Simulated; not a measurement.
`F[BH][GeH3]`. Charge 0, multiplicity 1.

Z-matrix (Å, degrees):
```
Ge
B 1 2.082
H 1 1.539 2 110.6
H 1 1.537 2 111.8 3 -120.9
H 1 1.540 2 110.3 3 118.7
F 2 1.319 1 118.7 3 -56.9
H 2 1.201 1 124.8 3 123.3
```

(1) List the harmonic frequencies (cm⁻¹, unscaled) at PBE0-D4/def2-TZVP. (Best estimate.)

(2) Is this a minimum?

Results:

(1) The calculation gave: 58i, 221, 379, 460, 606, 800, 803, 880, 894, 1107, 1317, 2140, 2143, 2156, 2587.

(2) No: 1 imaginary mode, so it is a saddle point.

Wall-clock times of runs on this molecule (7 atoms): PBE0-D4/def2-TZVP vibrational analysis, 1.9 min; PBE0-D4/def2-TZVP relaxation, 2.5 min. They ran on 2 threads (processor not recorded). The program was a development build.
